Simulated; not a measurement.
A made-up structure of C2H2OSe, closed shell:

```xyz
6
angstrom
O 0.7114 -0.3076 -0.1482
C 1.9862 -0.5077 -0.2997
C -0.4743 -0.1033 -0.0971
Se -2.2864 0.0034 0.0048
H 2.4652 -0.5649 0.6442
H -2.3592 1.4750 -0.0196
```

It is relaxed with PBE-D4/def2-SVP and then PBE0-D4/def2-TZVP. Atoms count as bonded within 1.22 times the sum of their covalent radii (H–H: 0.88 Å). The end point is not checked to be a true minimum.

Does its bonding change? (A judgement: the text doesn't fix the answer.)

By the calculation: No: no bond forms or breaks.

Where it ends: The first stage lowers the energy by 1.28 eV in 13 steps. It ends as C₂H₂OSe ([CH][O][C][SeH]):
```xyz
6
angstrom
O 0.7466 -0.0222 0.0078
C 1.7341 -0.7596 -0.3470
C -0.2376 0.7750 -0.1594
Se -1.8631 -0.1514 0.1054
H 2.3030 -0.9185 0.5951
H -2.6401 1.0716 -0.1175
```

Labels in which every atom is bracketed show which atoms are joined, not bond orders.

For scale, one of the runs: PBE0-D4/def2-TZVP relaxation, 153 basis functions, launched by `dft run in.yaml --threads 2 --pin off --events-out ev --progress --plain --max-ram 4352MiB`. The run took about 15 s on 2 CPU threads of an AMD EPYC 9R45 (shared host).
